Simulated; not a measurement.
A geometry relaxed with CAM-B3LYP-D3(BJ)/def2-TZVP, charge 0, multiplicity 1:

```xyz
12

H     -2.3950     0.2668    -1.0969
H      2.3758    -0.2436     1.1314
F      2.1808    -0.9001    -0.7534
C     -0.4830    -0.2981    -0.3165
H      2.4464     0.9899    -0.1380
C     -1.9444    -0.0454    -0.1522
H     -2.1372     0.7293     0.5898
C      1.9286     0.0833     0.1882
H      0.2172     1.0962     1.0773
C      0.4692     0.3311     0.3478
H     -2.4649    -0.9537     0.1590
H     -0.1934    -1.0556    -1.0366
```

Task: Write the SMILES of this molecule.

Result: `C/C=C/CF`
